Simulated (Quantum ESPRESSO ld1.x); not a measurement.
Pa2+, configuration [Rn] 5f2 6d1. Calculated with ld1.x of Quantum ESPRESSO 7.5: Dirac Kohn-Sham, PBE, spin-unpolarised, spherical densities, point nucleus; open shells are shared between the two j in proportion to 2j + 1.

Unscreened Slater integrals over Kohn-Sham orbitals (hartree). Large and small components are both included.

\begin{tabular}{lr}
integral & value \\ \hline
F0(6d5/2,6d5/2) & 0.31614 \\
F2(6d5/2,6d5/2) & 0.16869 \\
F4(6d5/2,6d5/2) & 0.11259 \\
F0(6d5/2,6d3/2) & 0.32202 \\
F2(6d5/2,6d3/2) & 0.17156 \\
G2(6d5/2,6d3/2) & 0.17125 \\
G4(6d5/2,6d3/2) & 0.11433 \\
F0(6d5/2,5f7/2) & 0.38020 \\
F2(6d5/2,5f7/2) & 0.13937 \\
F4(6d5/2,5f7/2) & 0.078328 \\
G1(6d5/2,5f7/2) & 0.099689 \\
G3(6d5/2,5f7/2) & 0.071045 \\
G5(6d5/2,5f7/2) & 0.052524 \\
F0(6d5/2,5f5/2) & 0.38217 \\
F2(6d5/2,5f5/2) & 0.13702 \\
F4(6d5/2,5f5/2) & 0.076201 \\
G1(6d5/2,5f5/2) & 0.093827 \\
G3(6d5/2,5f5/2) & 0.067678 \\
G5(6d5/2,5f5/2) & 0.050241 \\
F0(6d5/2,6p3/2) & 0.36742 \\
F2(6d5/2,6p3/2) & 0.17497 \\
G1(6d5/2,6p3/2) & 0.19068 \\
G3(6d5/2,6p3/2) & 0.11970 \\
F0(6d3/2,6d3/2) & 0.32832 \\
F2(6d3/2,6d3/2) & 0.17511 \\
F0(6d3/2,5f7/2) & 0.39214 \\
F2(6d3/2,5f7/2) & 0.14829 \\
G3(6d3/2,5f7/2) & 0.078290 \\
G5(6d3/2,5f7/2) & 0.057661 \\
F0(6d3/2,5f5/2) & 0.39431 \\
F2(6d3/2,5f5/2) & 0.14601 \\
G1(6d3/2,5f5/2) & 0.10513 \\
G3(6d3/2,5f5/2) & 0.074837 \\
F0(6d3/2,6p3/2) & 0.37779 \\
F2(6d3/2,6p3/2) & 0.18445 \\
G1(6d3/2,6p3/2) & 0.20903 \\
G3(6d3/2,6p3/2) & 0.13084 \\
F0(5f7/2,5f7/2) & 0.58507 \\
F2(5f7/2,5f7/2) & 0.28353 \\
F4(5f7/2,5f7/2) & 0.18202 \\
F6(5f7/2,5f7/2) & 0.13245 \\
F0(5f7/2,5f5/2) & 0.59307 \\
F2(5f7/2,5f5/2) & 0.28771 \\
F4(5f7/2,5f5/2) & 0.18482 \\
G2(5f7/2,5f5/2) & 0.28744 \\
G4(5f7/2,5f5/2) & 0.18469 \\
G6(5f7/2,5f5/2) & 0.13444 \\
F0(5f7/2,6p3/2) & 0.50822 \\
F2(5f7/2,6p3/2) & 0.23678 \\
G2(5f7/2,6p3/2) & 0.17547 \\
G4(5f7/2,6p3/2) & 0.12624 \\
F0(5f5/2,5f5/2) & 0.60139 \\
F2(5f5/2,5f5/2) & 0.29224 \\
F4(5f5/2,5f5/2) & 0.18791 \\
F0(5f5/2,6p3/2) & 0.51296 \\
F2(5f5/2,6p3/2) & 0.23646 \\
G2(5f5/2,6p3/2) & 0.17155 \\
G4(5f5/2,6p3/2) & 0.12401 \\
F0(6p3/2,6p3/2) & 0.46972 \\
F2(6p3/2,6p3/2) & 0.25732 \\
\end{tabular}

Timing: the calculation behind this took 2.5 s on one thread (processor not recorded).
